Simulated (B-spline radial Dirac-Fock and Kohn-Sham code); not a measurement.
# Elastic scattering of 73.5 eV electrons by atomic protactinium

The computed values come from a radial atomic solver: relativistic (Dirac) partial waves in the static field of the Dirac-Fock atom with Furness-McCarthy exchange, without polarisation or absorption potentials. Below a few hundred eV the neglected polarisation potential matters, most of all at small angles.

```
θ (°)  dσ/dΩ (a₀²/sr)  Sherman function
    0             220             0.000
   10             114             0.007
   20            19.2             0.019
   30           0.874            -0.206
   40            1.48            -0.121
   50            1.95             0.033
   60           0.776             0.276
   70           0.287             0.604
   80           0.737             0.013
   90           0.876            -0.181
  100           0.693            -0.336
  110            1.24            -0.145
  120            2.28            -0.019
  130            2.17             0.034
  140           0.671             0.119
  150           0.245            -0.057
  160            3.23            -0.033
  170            8.16            -0.013
  180            10.6             0.000
```

The total elastic cross section is 48.3 a₀², the first transport cross section 19.5 a₀² and the second, weighted with (3/2) sin²θ, 15.8 a₀². The mean deflection is ⟨1 − cos θ⟩ = 0.405, and 21 % of the collisions scatter beyond 90°.

On this grid of angles the cross section has minima near 30°, 70°, 100°, 150°, from interference among the few low partial waves with large phase shifts.

Phase shifts modulo π (rad) for κ = −1 to −5: 0.139, 0.666, 0.849, 0.229, 1.458.
